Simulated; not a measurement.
One change: `C[Se][Hf]([Cl])([Cl])[Se]C` becomes `C[Se][Ti]([Cl])([Cl])[Se]C`.

PBE0-D4/def2-TZVP geometries, multiplicity 1. Each molecule was computed in one conformer, which needn't be the lowest.

Elements past krypton have def2 core potentials. Scalar relativity is left out up to krypton. Spin–orbit coupling is left out; it splits and shifts lone-pair levels of the heavy atoms by tenths of an eV.

| property | `C[Se][Hf]([Cl])([Cl])[Se]C` |
| --- | --- |
| HOMO–LUMO gap (ωB97M-V/def2-TZVPP) / eV | 8.73 |
| HOMO energy (B3LYP/def2-TZVPP) / eV | -6.67 |
| size of the dipole moment (B3LYP/def2-TZVPP) / D | 1.91 |
| HOMO energy (PBE0/def2-TZVPP) / eV | -6.90 |
| HOMO energy (PBE/def2-TZVPP) / eV | -5.83 |
| LUMO energy (ωB97M-V/def2-TZVPP) / eV | -0.22 |

Question: Give the same properties after the change, and the shifts. (Estimate.)

Answer: Computed: 
| property | `C[Se][Ti]([Cl])([Cl])[Se]C` | shift |
| --- | --- | --- |
| HOMO–LUMO gap (ωB97M-V/def2-TZVPP) / eV | 7.92 | -0.81 |
| HOMO energy (B3LYP/def2-TZVPP) / eV | -6.71 | -0.04 |
| size of the dipole moment (B3LYP/def2-TZVPP) / D | 2.52 | 0.61 |
| HOMO energy (PBE0/def2-TZVPP) / eV | -6.92 | -0.02 |
| HOMO energy (PBE/def2-TZVPP) / eV | -5.88 | -0.05 |
| LUMO energy (ωB97M-V/def2-TZVPP) / eV | -1.03 | -0.81 |

Dipoles are sizes alone; their direction can turn.

B3LYP here is the variant with VWN-RPA as its local correlation; programs differ in this.

Wall times of runs on species here (13 atoms): PBE0-D4/def2-TZVPP single point (2 runs), 4.8 to 4.9 s each; B97M-V/def2-TZVPP single point (2 runs), 4.7 to 7.5 s each; PBE0-D4/def2-TZVP relaxation (2 runs), 33 to 99 s each; PBE0-D4/def2-TZVP vibrational analysis (2 runs), 1.9 to 2.3 min each. They ran on one NVIDIA H100 GPU, with 4 threads of AMD EPYC 7R13. The hosts and some GPUs were shared, and the program was a development build.
